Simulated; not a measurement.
Md I, configuration [Rn] 5f13 7p2 (not the ground configuration).

All-electron calculation, scalar-relativistic Kohn-Sham, PBEsol, spin-polarised, spherical densities, point nucleus; open shells are filled with parallel spins first (spin-orbit coupling, left out, can overturn this in heavy ions). Program: a radial shooting solver on a logarithmic mesh with Libxc functionals.

Energy parts (Ry):
total: -71291.0315
kinetic: 88154.1263
electron-nucleus: -184485.2955
Hartree: 26146.7273
exchange-correlation: -1106.5896

Orbitals (lengths in bohr, moments of r in powers of bohr; r(max) is where P^2 peaks):
\begin{tabular}{lrrrrrr}
orbital & occ. & eigenvalue (Ry) & r(max) & <r> & <r^4> & <r^2> \\ \hline
1s up & 1 & -10778.59 & 0.006743 & 0.01177 & 1.159e-07 & 0.0001976 \\
1s down & 1 & -10778.59 & 0.006743 & 0.01177 & 1.159e-07 & 0.0001976 \\
2s up & 1 & -2091.423 & 0.04144 & 0.04939 & 0.00001512 & 0.002918 \\
2s down & 1 & -2091.422 & 0.04144 & 0.04939 & 0.00001512 & 0.002918 \\
2p up & 3 & -1668.049 & 0.03660 & 0.04751 & 0.00001547 & 0.002775 \\
2p down & 3 & -1668.048 & 0.03660 & 0.04751 & 0.00001547 & 0.002775 \\
3s up & 1 & -543.2421 & 0.1182 & 0.1279 & 0.0005328 & 0.01876 \\
3s down & 1 & -543.2313 & 0.1182 & 0.1279 & 0.0005328 & 0.01876 \\
3p up & 3 & -428.3549 & 0.1237 & 0.1346 & 0.0006942 & 0.02106 \\
3p down & 3 & -428.3434 & 0.1237 & 0.1346 & 0.0006942 & 0.02106 \\
3d up & 5 & -343.8920 & 0.1016 & 0.1231 & 0.0005442 & 0.01770 \\
3d down & 5 & -343.8827 & 0.1016 & 0.1231 & 0.0005442 & 0.01770 \\
4s up & 1 & -145.6444 & 0.2622 & 0.2744 & 0.01029 & 0.08496 \\
4s down & 1 & -145.6369 & 0.2623 & 0.2744 & 0.01029 & 0.08496 \\
4p up & 3 & -108.3347 & 0.2855 & 0.3004 & 0.01519 & 0.1024 \\
4p down & 3 & -108.3282 & 0.2855 & 0.3004 & 0.01519 & 0.1024 \\
4d up & 5 & -76.15756 & 0.2880 & 0.3103 & 0.01862 & 0.1106 \\
4d down & 5 & -76.15026 & 0.2880 & 0.3103 & 0.01861 & 0.1106 \\
4f up & 7 & -43.81612 & 0.2457 & 0.2996 & 0.01868 & 0.1041 \\
4f down & 7 & -43.80528 & 0.2458 & 0.2995 & 0.01867 & 0.1041 \\
5s up & 1 & -33.74267 & 0.5323 & 0.5551 & 0.1655 & 0.3445 \\
5s down & 1 & -33.71077 & 0.5322 & 0.5550 & 0.1653 & 0.3443 \\
5p up & 3 & -21.74814 & 0.5982 & 0.6321 & 0.2859 & 0.4485 \\
5p down & 3 & -21.70844 & 0.5981 & 0.6319 & 0.2856 & 0.4483 \\
5d up & 5 & -10.67991 & 0.6662 & 0.7296 & 0.5499 & 0.6047 \\
5d down & 5 & -10.63482 & 0.6660 & 0.7294 & 0.5496 & 0.6044 \\
6s up & 1 & -4.85483 & 1.116 & 1.226 & 4.091 & 1.681 \\
6s down & 1 & -4.81444 & 1.116 & 1.227 & 4.113 & 1.685 \\
6p up & 3 & -2.14246 & 1.372 & 1.576 & 12.13 & 2.807 \\
6p down & 3 & -2.11220 & 1.375 & 1.578 & 12.17 & 2.815 \\
5f up & 7 & -0.68330 & 0.8047 & 1.081 & 5.080 & 1.454 \\
5f down & 6 & -0.63949 & 0.8046 & 1.084 & 5.102 & 1.463 \\
7p up & 2 & -0.18811 & 4.587 & 5.278 & 1516 & 31.36 \\
\end{tabular}

The highest occupied level is 7p up at -2.559 eV. Summed over all electrons, <r^2> = 115.1 bohr^2, which gives a Langevin (diamagnetic) susceptibility term of -91.1 x 10^-6 cm^3/mol. Spin moment in Bohr magnetons: 3. The density falls to 0.001 e/bohr^3 at r = 5.67 bohr.

The run behind this needed 0.42 s (wall time) on one thread (processor not recorded).
